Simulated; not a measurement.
SiHMe2Et (C₄H₁₂Si). Total charge 0; singlet. Geometry r2SCAN-D4/def2-SVP, basis def2-TZVP.

| run | HOMO (eV) | LUMO (eV) |
| --- | --- | --- |
| A | -6.98 | 1.00 |
| B | -6.72 | 0.30 |
| C | -7.99 | 1.07 |
| D | -11.11 | 3.53 |
| E | -7.81 | 0.75 |
| F | -9.38 | 1.82 |

B3LYP takes the VWN-RPA correlation. Another isomer (singlet) lies 0.57 eV lower at PBE0-D4/def2-TZVP; other spin states weren't run for this one.

Q: The runs used B3LYP, CAM-B3LYP, HF, PBE, PBE0, r2SCAN. Estimate which is which.

A: A r2SCAN (0 % exact exchange); B PBE (0 % exact exchange); C PBE0 (25 % exact exchange); D HF (100 % exact exchange); E B3LYP (20 % exact exchange); F CAM-B3LYP (range-separated). Exact exchange lowers occupied and raises empty levels; among semilocal functionals meta-GGAs tend to open the gap a little, and such runs are hard to tell apart. The gap grows from 7.01 eV (PBE) to 14.65 eV (HF).

Time and hardware: 6 timed runs behind this (inputs of 17 atoms) took 1.2 to 4.5 s of wall time each (median 3.1 s), on 4 threads of Arm Neoverse V2. The hosts were shared with other jobs. The program was a development build.
